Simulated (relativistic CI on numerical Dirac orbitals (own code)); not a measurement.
## One change at a time: Ac⁸⁶⁺

Base calculation: Dirac-Coulomb-Breit CI, orbitals from a KLI potential per configuration, a model potential for QED, unscaled Slater integrals.

CI space (outside the closed core 1s2): 2s, 2p, 3s, 3p, 3d, 4s, 4p, 4d, 4f, 5s, 5p, 5d, 5f, 5g. Levels of other configurations are missing.

Variants: (1) valence Slater integrals scaled by 0.9; (2) Breit term removed. Shifts of the energy above 2s ²S1/2, in eV, for the lowest level and the first level of each name with at least 55 % of one term (blank where a level changes its place among those of its configuration and J or its character, or is not in the variant):

```tsv
Level	Base	Δ(1)	Δ(2)
2s ²S1/2	0.0	0.0	0.0
2p ²P°1/2	269.1	0.0	-32.6
2p ²P°3/2	3829.0	0.0	+7.9
3s ²S1/2	17296.1	0.0	+22.0
3p ²P°1/2	17366.4	0.0	+14.1
3p ²P°3/2	18430.4	0.0	+23.8
3d ²D3/2	18441.8	0.0	+29.8
3d ²D5/2	18717.8	0.0	+30.2
4s ²S1/2	23163.5	0.0	+26.9
4p ²P°1/2	23191.4	0.0	+23.9
4p ²P°3/2	23635.5	0.0	+27.6
4d ²D3/2	23640.4	0.0	+30.0
4f ²F°5/2	23757.8	0.0	+30.3
4d ²D5/2	23757.9	0.0	+30.2
4f ²F°7/2	23813.8	0.0	+30.3
5s ²S1/2	25808.0	0.0	+28.6
5p ²P°1/2	25821.8	0.0	+27.1
5p ²P°3/2	26046.7	0.0	+28.9
5d ²D3/2	26049.3	0.0	+30.1
5f ²F°5/2	26109.5	0.0	+30.3
5d ²D5/2	26109.5	0.0	+30.2
5g ²G7/2	26138.2	0.0	+30.3
```

At this charge energies of transitions that change n are usually good to better than 1 %, and those within a shell (Δn = 0) to a few per cent.

Ionisation energy from the two ground configurations alone: base 30291 eV; Breit term removed 30321.4 eV. The NIST ASD value (theoretical) is 30293.1 eV.

Timing: 3 timed runs behind this needed 0.24 to 0.94 s of wall time each, on one thread (processor not recorded).
